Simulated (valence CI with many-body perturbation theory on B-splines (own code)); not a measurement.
The numbers below are computed, except where a source is named.
# Ra55+ in three bases

Method: configuration interaction combined with many-body perturbation theory (CI+MBPT): five valence electrons over a frozen Dirac-Fock core [Ar] 3d10, a basis of 9 s, 9 p, 8 d, 6 f, 3 g, 1 h functions for each j, with the one-electron correlation potential Σ1, the two-electron term Σ2, the three-electron term Σ3, Breit, model QED; selected CI, second order for the rest, scaled by the run's own slope (own B-spline code, finite nucleus).

No measured spectrum was set against this ion. As an estimate, large intervals hold to a few tenths of a per cent, small ones and those within an open d or f shell to about a per cent. Among the levels kept, up to 620 cm⁻¹ of a level comes from second order outside the variational space, and about a tenth of that is noise between levels of different J, which matters for small intervals.

The reference run has the lowest level (4s^2 4p1/2^2 4p3/2) J=3/2 and an ionisation energy of 3369.56 eV. Its largest variational space holds 20000 state functions.

Levels are named by their leading jj configuration (3d3/2^4 stands for four electrons in 3d with j = 3/2), which in mixed levels can hold well under half, so a name can repeat and another be missing. Letters in brackets count levels of one name in rising energy.

Changed runs:
A. basis 6 s, 6 p, 5 d, 3 f, 1 g
B. basis 5 s, 5 p, 4 d, 2 f

Excitation energies of the reference run in cm⁻¹, and shifts in cm⁻¹:

```csv
Level,Reference,A,B
(4s^2 4p1/2^2 4d3/2) J=3/2,1654020,+148,+947
(4s^2 4p1/2 4p3/2^2) J=3/2,1892920,-196,-665
(4s^2 4p1/2 4p3/2^2) J=5/2,1948320,-42,-59
(4s^2 4p1/2 4p3/2^2) J=1/2,2019850,+22,+190
(4s^2 4p1/2^2 4d5/2) J=5/2,2134160,+197,+1119
(4s 4p1/2^2 4p3/2^2) J=5/2,2997840,-174,-562
(4s 4p1/2^2 4p3/2^2) J=1/2,3155420,-22,+36
(4s 4p1/2^2 4p3/2^2) J=3/2,3171360,-47,-13
(4s^2 4p1/2 4p3/2 4d3/2) J=5/2 [a],3536350,-62,+121
(4s^2 4p1/2 4p3/2 4d3/2) J=3/2 [a],3544370,-100,-20
(4s^2 4p1/2 4p3/2 4d3/2) J=1/2 [a],3545080,-129,-133
(4s^2 4p1/2 4p3/2 4d3/2) J=7/2,3594210,+167,+1199
Ionisation energy (eV),3369.56,-0.05,-0.19
```

Run times: 3 timed runs behind this took 64 s to 2.2 min of wall time each, on one thread of Arm Neoverse N1. The hosts were shared with other jobs, which can slow a run.
